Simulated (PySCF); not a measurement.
Sn(Me)(Cl)2 (CH₃Cl₂Sn), SMILES [Cl][Sn+]([CH3])[Cl], charge +1.

Geometry optimised at B3LYP-D3(BJ)/def2-SVP. The multiplicity is an assumed one; no other spin state was optimised. The isomer is the one that the SMILES or the coordinates give; other isomers of the formula were not compared. The def2 effective core potentials stand for the cores of Sn; spin–orbit coupling is left out.

Two levels are set side by side: TDDFT-PBE/def2-SVPD (PySCF) and TDDFT-PBE0/def2-SVPD (PySCF). Vertical, same geometry. The lowest singlet is HOMO→LUMO 95 % with PBE and HOMO→LUMO 93 % with the other functional; states are paired by order. Differences are taken from unrounded values.

```json
[
 {"quantity": "lowest singlet excitation (eV)", "TDDFT-PBE0": "4.69", "TDDFT-PBE": "3.98", "TDDFT-PBE minus TDDFT-PBE0": "-0.70"},
 {"quantity": "lowest triplet excitation (TDA) (eV)", "TDDFT-PBE0": "4.15", "TDDFT-PBE": "3.61", "TDDFT-PBE minus TDDFT-PBE0": "-0.54"}
]
```

A lower first singlet is the usual sign of a functional without exact exchange. Differences between two approximate levels are no errors against the true value.

Rough cost on one machine, each run with all the roots and properties that it gave: TDDFT-PBE0 against TDDFT-PBE about 3 times.
